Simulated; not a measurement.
`SC[O][SnH3]` + `N[SiH3]` → `[SiH3][NH][SnH3]` + `OCS`  (ligand exchange at the Sn–O bond)

Computed with an electronic-structure code on PBE0-D4/def2-TZVP structures; ΔE is electronic, products minus reactants. CCSD(T)/CBS adds triple-zeta CCSD(T) − MP2 to the extrapolated MP2 energy (def2 sets, frozen cores). This one scheme is used for every species. Functionals use def2-TZVPP. B3LYP here is the variant with VWN-RPA as its local correlation; programs differ in this. Elements past krypton have def2 core potentials. For Sn outer-core shells are correlated without core-valence functions, which leaves a few kJ/mol of doubt a bond. Each species was taken in one conformer, which may not be the lowest.

| level | ΔE (kJ/mol) | difference from CCSD(T)/CBS |
| --- | --- | --- |
| PBE-D4 | 38.6 | 6.8 |
| r2SCAN-D4 | 39.5 | 7.7 |
| ωB97X-V | 33.2 | 1.4 |
| PBE | 37.3 | 5.5 |
| B3LYP | 34.6 | 2.8 |
| MP2/def2-TZVPP | 30.3 | -1.5 |
| SCS-MP2/def2-TZVPP | 29.5 | -2.3 |
| CCSD(T)/def2-TZVPP | 29.2 | -2.6 |
| MP2/def2-QZVPP | 31.7 | -0.1 |
| MP2/CBS(def2) | 33.0 | 1.2 |
| CCSD(T)/CBS | 31.8 | 0 |

Largest T1 diagnostic among the species: 0.014.

In def2-TZVPP, CCSD(T) changes the Hartree–Fock value by +4.1 kJ/mol (the triples alone add +2.4 kJ/mol) and MP2 changes it by +5.2 kJ/mol. From PBE to PBE0 (25 % exact exchange), in def2-TZVPP and without D4, ΔE moves by −5.4 kJ/mol.

CCSD(T)/CBS has its own doubt, a few kJ/mol and more with outer-core shells, so smaller differences from it don't rank the levels.

Wall times of runs on species here (7 to 10 atoms): PBE-D4/def2-TZVPP single point (4 runs), 0.65 to 3.9 s each; wB97X-V/def2-TZVPP single point (4 runs), 1.8 to 14 s each; PBE0-D4/def2-TZVP relaxation (4 runs), 4 s to 1.9 min each; CCSD(T)/def2-TZVPP single point (4 runs), 3.6 s to 3.2 min each. They ran on 2 to 4 threads of various Arm Neoverse and Intel Xeon processors. The hosts were shared with other jobs. The program was a development build.
